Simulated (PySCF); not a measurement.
Compound: Mo(C(OH)H)(CO)5, C₆H₂MoO₆ (singlet state).
SMILES: `[O+]#[C-]->[Mo](<-[C-]#[O+])(<-[C-]#[O+])(<-[C-]#[O+])(<-[C-]#[O+])<-[CH-]=[OH+]`

The closed-shell ground state was solved at several levels (PySCF, density fitting, gas phase). Geometry: PBE0-D3(BJ)/def2-SVP; no solvent, vibrations or thermal averaging. Atoms past krypton carry effective core potentials; spin–orbit coupling is left out.

```
                             level  basis functions  HOMO (eV)  LUMO (eV)  gap (eV)  dipole (D)
wB97X-D/pcSseg-1 (def2-TZVP on Mo)              254      -8.05      -0.64      7.41        4.68
               CAM-B3LYP/def2-SVPD              308      -7.53      -1.35      6.18        4.54
```

**Question.** What might PBE0/pcSseg-1 (def2-TZVP on Mo) (254 basis functions) give for the same quantities?

**Answer.** HOMO -6.51 eV, LUMO -2.36 eV, gap 4.15 eV, dipole 4.66 D.

**Question.** Over all these levels, which gives the widest orbital gap and which the narrowest?

**Answer.** wB97X-D/pcSseg-1 (def2-TZVP on Mo) (range-separated hybrid) has the widest, 7.41 eV, and PBE0/pcSseg-1 (def2-TZVP on Mo) (global hybrid, 25 % exact exchange) the narrowest, 4.15 eV. The two share the basis. From the narrowest to the widest the HOMO moves by -1.54 eV and the LUMO by +1.72 eV.

**Question.** How far do the dipole and the HOMO energy spread over the levels?

**Answer.** The dipole runs from 4.54 to 4.68 D (mean 4.62 D) and the HOMO from -8.05 to -6.51 eV.

Wall times with 15 atoms in the input: PBE0/pcSseg-1 Mo:def2-TZVP NMR shielding, 69 s; wB97X-D/pcSseg-1 Mo:def2-TZVP NMR shielding, 75 s; TDDFT CAM-B3LYP/def2-SVPD, 13 min. They ran on one thread of Intel Xeon 6975P-C. This isn't a like-for-like benchmark. The hosts were shared with other jobs.
